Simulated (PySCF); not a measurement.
# Finite-field polarisability of In+ (indium, charge +1)

[Kr] 4d10 5s2, closed-shell 1S. Computed with PySCF 2.14 in aug-cc-pVTZ-PP with one added diffuse shell each of d, f type with ECP28MDF (6s5p5d3f, 67 functions), with a scalar-relativistic core potential. Frozen: 4s2 4p6 4d10. Energy changes in a uniform field (μhartree):

| axis | F (au) | HF | MP2 | CCSD | CCSD(T) |
| --- | --- | --- | --- | --- | --- |
| x | 0.0026 | -99.203 | -96.030 | -93.852 | -93.852 |
| x | 0.0052 | -396.907 | -384.215 | -375.506 | -375.506 |

(1) Derive α along x at CCSD(T) from the two fields.

(2) And the mean polarisability at each level?

## Answers

(1) With ΔE = −αF²/2 − γF⁴/24, α = −(16 ΔE(F) − ΔE(2F))/(6F²) = 27.76 bohr³.

(2) HF 29.35, MP2 28.41, CCSD 27.76, CCSD(T) 27.76 bohr³.
